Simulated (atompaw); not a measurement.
# Ra (Z = 88): PAW (atompaw) pseudisation with PBE, scalar-relativistic reference atom.

The input file (atompaw 4.2.0.5):

```
Ra 88
GGA-PBE scalarrelativistic loggrid 2001 logderivrange -5 5 251
7 7 6 4 0 0
7 0 1.75
7 1 0.25
6 2 0
0 0 0
c
c
c
c
c
v
v
c
c
c
c
v
v
c
c
c
v
c
2
3.00 2.55 2.40 2.75
n
n
y
1.6
n
custom polynom vanderbiltortho besselshape
bessel
3.00
3.00
3.00
3.00
3.00
3.00
PWSCFOUT
UPFDX 0.0125d0 UPFXMIN -7.d0 UPFZMESH 88.d0
END
```

Command:

```bash
atompaw < Ra.input > Ra.log
```

The program printed (summary file):

```
Completed calculations for Ra (AE)

 Exchange-correlation type: GGA, Perdew-Burke-Ernzerhof

 Radial integration grid is logarithmic
 r0 =   7.8597703E-05 h =   6.9165979E-03   n =      2001 rmax =   8.0000000E+01

 Scalar relativistic calculation

 AEatom converged in  37 iterations
   nz     =  88.00
   delta  =       6.498858163598E-14

 All Electron Orbital energies:
  n  l      occupancy      energy
  1  0      2.0000000E+00 -7.6618295E+03
  2  0      2.0000000E+00 -1.4080721E+03
  3  0      2.0000000E+00 -3.4929782E+02
  4  0      2.0000000E+00 -8.5719173E+01
  5  0      2.0000000E+00 -1.7846868E+01
  6  0      2.0000000E+00 -2.5965377E+00
  7  0      1.7500000E+00 -2.5597592E-01
  2  1      6.0000000E+00 -1.1857981E+03
  3  1      6.0000000E+00 -2.8688642E+02
  4  1      6.0000000E+00 -6.5308913E+01
  5  1      6.0000000E+00 -1.1758650E+01
  6  1      6.0000000E+00 -1.2443406E+00
  7  1      2.5000000E-01 -8.6473831E-02
  3  2      1.0000000E+01 -2.2917522E+02
  4  2      1.0000000E+01 -4.3560663E+01
  5  2      1.0000000E+01 -5.1129949E+00
  6  2      0.0000000E+00 -1.1381520E-01
  4  3      1.4000000E+01 -2.0055476E+01

 Total energy
   Total                    :   -49948.58296414864162

 ---
 Completed calculations for Ra (SC)

 Exchange-correlation type: GGA, Perdew-Burke-Ernzerhof

 Radial integration grid is logarithmic
 r0 =   7.8597703E-05 h =   6.9165979E-03   n =      2001 rmax =   8.0000000E+01

 Scalar relativistic calculation

 SCatom converged in   4 iterations
   nz     =  88.00
   delta  =       3.018964231663E-14

 Valence Electron Orbital energies:
  n  l      occupancy      energy
   6  0      2.0000000E+00 -2.5965377E+00
   7  0      1.7500000E+00 -2.5597592E-01
   6  1      6.0000000E+00 -1.2443406E+00
   7  1      2.5000000E-01 -8.6473839E-02
   6  2      0.0000000E+00 -1.1381520E-01

 Total energy
   Total                    :   -49948.58296413395146
   Valence                  :     -910.74108111620546

 PAW parameters:
       lmax =            2
         rc =    3.0148020275862750
        irc =         1527
   rc_shape =    2.5536689001863677
    rc_vloc =    2.4162012504712167
    rc_core =    2.7555469164983912
   Vloc: truncated form - Vps(r)=A.sin(qr)/r for r<rc
   Projector type: polynomial pseudization + Vanderbilt ortho.
   Bessel compensation charge shape zeroed at   2.5537E+00

 Number of basis functions     6
 No.   n  nodes  l      Energy         Cp coeff         Occ
  1    6    5    0   -0.2596538E+01 -0.5862922E+01  0.2000000E+01
  2    7    6    0   -0.2559759E+00  0.4004869E+01  0.1750000E+01
  3    6    4    1   -0.1244341E+01 -0.2732950E+02  0.6000000E+01
  4    7    5    1   -0.8647384E-01  0.1026714E+03  0.2500000E+00
  5    6    3    2   -0.1138152E+00  0.1257375E+03  0.0000000E+00
  6  999    4    2    0.1600000E+01  0.3596761E+00  0.0000000E+00

 Eigenvalues of overlap operator (in the basis of projectors):
    1        2.87298890E-02
    2        5.80858778E-01
    3        1.22920822E+00
    4        2.44096040E+01
    5        6.98558683E+01
    6        3.51086201E+02

 Orbital leakage outside PAW augmentation regions
   orb  is_core?  %out_of_sphere
   1 0    T           0.00
   2 0    T           0.00
   3 0    T           0.00
   4 0    T           0.00
   5 0    T           0.00
   6 0    F           1.90
   7 0    F          88.32
   2 1    T           0.00
   3 1    T          -0.00
   4 1    T           0.00
   5 1    T           0.00
   6 1    F          10.47
   7 1    F          96.71
   3 2    T           0.00
   4 2    T           0.00
   5 2    T           0.01
   6 2    F          70.23
   4 3    T           0.00

 Summary of PAW energies
   Total valence energy     :   -910.74108120356800
   Smooth energy            :     30.61281486884590
   One center               :   -941.35389607241393
   Smooth kinetic           :     11.21003930901588
   Vloc energy              :     10.99215120843705
   Smooth exch-corr         :     -7.74967497060176
   One-center xc            :   -864.74916228304255
```

The run took about 14 s on one core of a shared server CPU.
